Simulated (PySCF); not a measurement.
## Ionisation energy of Ac⁷⁴⁺ by level of theory

Ac⁷⁴⁺ [Ne] 3s2 3p3 [3p1/2^2 3p3/2^1, M_J = 3/2] → Ac⁷⁵⁺ [Ne] 3s2 3p2 [3p1/2^2, M_J = 0], as a difference of total energies. Computed with PySCF 2.14 in an even-tempered Gaussian basis (17 s from 28 bohr⁻², ratio 2.4; 15 p from 37 bohr⁻², ratio 2.4; 4 d from 120 bohr⁻², ratio 2.6; 4 f from 190 bohr⁻², ratio 2.6), with the two-component X2C-1e Hamiltonian. Correlated levels: 1s2 frozen; the 50 highest virtual spinors dropped. "Screened" scales the spin-orbit matrix elements by Boettger's factors to mimic the two-electron term; Breit and QED terms are absent.

```csv
method,ionisation energy (eV)
GHF (spin-free),9716.0
GMP2 (spin-free),9716.8
GHF (screened spin-orbit),9449.2
GMP2 (screened spin-orbit),9450.1
```

Breit and QED terms and the two-electron picture change are absent.

The spin-free rows relax to the high-spin LS determinant and lack the spin-orbit shift.

The labels give the starting determinants; with spin-orbit coupling the two ends relaxed to ⟨J²⟩ = 3.75, ⟨L²⟩ = 2.68, ⟨S²⟩ = 1.50 and ⟨J²⟩ = 0.00, ⟨L²⟩ = 1.37, ⟨S²⟩ = 1.37.

For comparison: 9440 ± 90 eV (theoretical estimate listed by NIST; NIST Atomic Spectra Database, ionization energies).
